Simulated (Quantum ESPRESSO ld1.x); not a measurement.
Species: the curium ion Cm6+. Configuration: [Rn] 5f4.

All-electron calculation, scalar-relativistic Kohn-Sham, LDA (Slater exchange, Perdew-Zunger correlation), spin-polarised, spherical densities, point nucleus; open shells are filled with parallel spins first. Program: ld1.x of Quantum ESPRESSO 7.5.

Energy parts (eV):
part                      energy
total                  -849075.7
kinetic                1019819.7
electron-nucleus      -2161973.3
Hartree                 306465.4
exchange-correlation    -13387.5

Orbitals (lengths in bohr, moments of r in powers of bohr; r(max) is where P^2 peaks):
[
 {"orbital": "1s down", "occ.": "1", "eigenvalue (eV)": "-128971", "r(max)": "0.007493", "<r^4>": "1.550e-07"},
 {"orbital": "1s up", "occ.": "1", "eigenvalue (eV)": "-128971", "r(max)": "0.007493", "<r^4>": "1.550e-07"},
 {"orbital": "2s up", "occ.": "1", "eigenvalue (eV)": "-24583.9", "r(max)": "0.04514", "<r^4>": "0.00002079"},
 {"orbital": "2s down", "occ.": "1", "eigenvalue (eV)": "-24583.9", "r(max)": "0.04514", "<r^4>": "0.00002079"},
 {"orbital": "2p up", "occ.": "3", "eigenvalue (eV)": "-20100.6", "r(max)": "0.03910", "<r^4>": "0.00001987"},
 {"orbital": "2p down", "occ.": "3", "eigenvalue (eV)": "-20100.6", "r(max)": "0.03910", "<r^4>": "0.00001987"},
 {"orbital": "3s up", "occ.": "1", "eigenvalue (eV)": "-6355.35", "r(max)": "0.1282", "<r^4>": "0.0007324"},
 {"orbital": "3s down", "occ.": "1", "eigenvalue (eV)": "-6354.78", "r(max)": "0.1282", "<r^4>": "0.0007323"},
 {"orbital": "3p up", "occ.": "3", "eigenvalue (eV)": "-5124.80", "r(max)": "0.1321", "<r^4>": "0.0009056"},
 {"orbital": "3p down", "occ.": "3", "eigenvalue (eV)": "-5124.21", "r(max)": "0.1321", "<r^4>": "0.0009055"},
 {"orbital": "3d up", "occ.": "5", "eigenvalue (eV)": "-4131.78", "r(max)": "0.1082", "<r^4>": "0.0007029"},
 {"orbital": "3d down", "occ.": "5", "eigenvalue (eV)": "-4131.30", "r(max)": "0.1082", "<r^4>": "0.0007028"},
 {"orbital": "4s up", "occ.": "1", "eigenvalue (eV)": "-1721.40", "r(max)": "0.2847", "<r^4>": "0.01448"},
 {"orbital": "4s down", "occ.": "1", "eigenvalue (eV)": "-1720.98", "r(max)": "0.2847", "<r^4>": "0.01448"},
 {"orbital": "4p up", "occ.": "3", "eigenvalue (eV)": "-1320.37", "r(max)": "0.3067", "<r^4>": "0.02062"},
 {"orbital": "4p down", "occ.": "3", "eigenvalue (eV)": "-1319.99", "r(max)": "0.3067", "<r^4>": "0.02060"},
 {"orbital": "4d up", "occ.": "5", "eigenvalue (eV)": "-943.092", "r(max)": "0.3093", "<r^4>": "0.02554"},
 {"orbital": "4d down", "occ.": "5", "eigenvalue (eV)": "-942.665", "r(max)": "0.3093", "<r^4>": "0.02550"},
 {"orbital": "4f up", "occ.": "7", "eigenvalue (eV)": "-551.951", "r(max)": "0.2659", "<r^4>": "0.02734"},
 {"orbital": "4f down", "occ.": "7", "eigenvalue (eV)": "-551.355", "r(max)": "0.2659", "<r^4>": "0.02726"},
 {"orbital": "5s up", "occ.": "1", "eigenvalue (eV)": "-455.292", "r(max)": "0.5842", "<r^4>": "0.2436"},
 {"orbital": "5s down", "occ.": "1", "eigenvalue (eV)": "-453.467", "r(max)": "0.5836", "<r^4>": "0.2422"},
 {"orbital": "5p up", "occ.": "3", "eigenvalue (eV)": "-327.871", "r(max)": "0.6515", "<r^4>": "0.4031"},
 {"orbital": "5p down", "occ.": "3", "eigenvalue (eV)": "-325.620", "r(max)": "0.6506", "<r^4>": "0.4009"},
 {"orbital": "5d up", "occ.": "5", "eigenvalue (eV)": "-200.535", "r(max)": "0.7288", "<r^4>": "0.7599"},
 {"orbital": "5d down", "occ.": "5", "eigenvalue (eV)": "-197.964", "r(max)": "0.7274", "<r^4>": "0.7588"},
 {"orbital": "6s up", "occ.": "1", "eigenvalue (eV)": "-128.716", "r(max)": "1.200", "<r^4>": "4.564"},
 {"orbital": "6s down", "occ.": "1", "eigenvalue (eV)": "-126.535", "r(max)": "1.203", "<r^4>": "4.675"},
 {"orbital": "6p up", "occ.": "3", "eigenvalue (eV)": "-93.9893", "r(max)": "1.406", "<r^4>": "9.050"},
 {"orbital": "6p down", "occ.": "3", "eigenvalue (eV)": "-92.3731", "r(max)": "1.413", "<r^4>": "9.361"},
 {"orbital": "5f up", "occ.": "4", "eigenvalue (eV)": "-82.0705", "r(max)": "0.8868", "<r^4>": "2.971"},
 {"orbital": "5f down", "occ.": "0", "eigenvalue (eV)": "-79.5379", "r(max)": "0.8861", "<r^4>": "3.114"},
 {"orbital": "6d up", "occ.": "0", "eigenvalue (eV)": "-60.0191", "r(max)": "1.768", "<r^4>": "24.52"},
 {"orbital": "6d down", "occ.": "0", "eigenvalue (eV)": "-59.1088", "r(max)": "1.785", "<r^4>": "25.61"},
 {"orbital": "7s up", "occ.": "0", "eigenvalue (eV)": "-53.2328", "r(max)": "2.438", "<r^4>": "66.04"},
 {"orbital": "7s down", "occ.": "0", "eigenvalue (eV)": "-52.7434", "r(max)": "2.456", "<r^4>": "67.92"}
]

The highest occupied level is 5f up at -82.070 eV. Spin moment in Bohr magnetons: 4.

The run behind this took 2.3 s of wall time on one thread (processor not recorded).
